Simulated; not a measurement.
Results of a calculation; reference values are marked as such.
Sg3+, 103 electrons, occupied as [Xe] 4f14 5d10 5f14 6s1 6p6 6d3 7s1 (not the ground configuration).

Level of theory: Dirac Kohn-Sham, exchange-only PBE, spin-unpolarised, spherical densities, point nucleus; open shells fill j = l - 1/2 first (a radial shooting solver on a logarithmic mesh with Libxc functionals).

Energy parts (Ry):
| part | energy |
|---|---|
| total | -81632.8254 |
| kinetic | 111686.1125 |
| electron-nucleus | -221435.7439 |
| Hartree | 29361.4453 |
| exchange | -1244.6394 |

Orbitals (lengths in bohr, moments of r in powers of bohr; r(90%) holds 90 % of the orbital's charge):
| orbital | occ. | eigenvalue (Ry) | r(90%) | small-component weight |
|---|---|---|---|---|
| 1s1/2 | 2 | -12199.04 | 0.0204 | 1.81e-01 |
| 2s1/2 | 2 | -2415.882 | 0.0715 | 4.39e-02 |
| 2p1/2 | 2 | -2336.938 | 0.0610 | 4.41e-02 |
| 2p3/2 | 4 | -1749.182 | 0.0775 | 3.45e-02 |
| 3s1/2 | 2 | -638.0561 | 0.174 | 1.53e-02 |
| 3p1/2 | 2 | -602.8083 | 0.167 | 1.53e-02 |
| 3p3/2 | 4 | -462.4291 | 0.197 | 1.25e-02 |
| 3d3/2 | 4 | -411.1209 | 0.175 | 1.24e-02 |
| 3d5/2 | 6 | -385.6352 | 0.183 | 1.17e-02 |
| 4s1/2 | 2 | -177.7035 | 0.361 | 5.86e-03 |
| 4p1/2 | 2 | -161.3211 | 0.361 | 5.75e-03 |
| 4p3/2 | 4 | -122.2296 | 0.418 | 4.66e-03 |
| 4d3/2 | 4 | -97.70907 | 0.417 | 4.44e-03 |
| 4d5/2 | 6 | -91.07488 | 0.432 | 4.20e-03 |
| 4f5/2 | 6 | -58.78868 | 0.418 | 3.85e-03 |
| 4f7/2 | 8 | -56.88514 | 0.426 | 3.76e-03 |
| 5s1/2 | 2 | -44.91113 | 0.712 | 2.13e-03 |
| 5p1/2 | 2 | -37.95452 | 0.735 | 2.01e-03 |
| 5p3/2 | 4 | -27.29216 | 0.854 | 1.58e-03 |
| 5d3/2 | 4 | -17.44350 | 0.935 | 1.35e-03 |
| 5d5/2 | 6 | -15.89924 | 0.974 | 1.26e-03 |
| 6s1/2 | 1 | -8.98455 | 1.52 | 5.69e-04 |
| 6p1/2 | 2 | -6.72183 | 1.67 | 4.78e-04 |
| 6p3/2 | 4 | -4.78705 | 2.01 | 3.30e-04 |
| 5f5/2 | 6 | -4.67249 | 1.30 | 8.12e-04 |
| 5f7/2 | 8 | -4.39580 | 1.33 | 7.77e-04 |
| 6d3/2 | 3 | -2.33522 | 2.77 | 1.80e-04 |
| 7s1/2 | 1 | -2.24963 | 3.58 | 1.07e-04 |
| 6d5/2 | 0 | -2.18305 | 2.92 | 1.61e-04 |
| 7p1/2 | 0 | -1.73220 | 4.15 | 8.01e-05 |
| 7p3/2 | 0 | -1.44995 | 4.81 | 6.10e-05 |

The highest occupied level is 7s1/2 at -30.608 eV. Summed over all electrons, <r^2> = 55.26 bohr^2, which gives a Langevin (diamagnetic) susceptibility term of -43.8 x 10^-6 cm^3/mol. The density falls to 0.001 e/bohr^3 at r = 3.86 bohr.

Cost: the run behind this took 0.33 s of wall time on one thread of Arm Neoverse N1. The host was shared with other jobs.
